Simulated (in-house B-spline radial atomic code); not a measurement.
The outermost shell (largest non-relativistic mean radius) with and without relativity; Dirac values are averaged over j. Computed with a radial B-spline atomic code at the basis-set limit: non-relativistic Hartree-Fock and Dirac-Hartree-Fock, averages of the configuration (point nuclei without relativity, finite nuclei with it).

```csv
ion,configuration,outermost shell,radius non-relativistic (bohr),radius Dirac (bohr),radius change (%),level non-relativistic (eV),level Dirac (eV),spin-orbit splitting (eV)
Ti2+,[Ar] 3d2,3d,1.4022,1.4093,0.50832,-26.880,-26.708,0.040797
Zr2+,[Kr] 4d2,4d,1.9815,2.0066,1.2649,-22.416,-22.056,0.12018
Hf2+,[Xe] 4f14 5d2,5d,2.0615,2.1161,2.6512,-22.008,-21.152,0.40899
Rf2+,[Rn] 5f14 7s2,7s,3.4417,2.9284,-14.913,-18.883,-22.363,-
```

Run times: 8 timed runs behind this needed 0.05 to 2.1 s of wall time each (median 0.56 s), on one thread (processor not recorded).
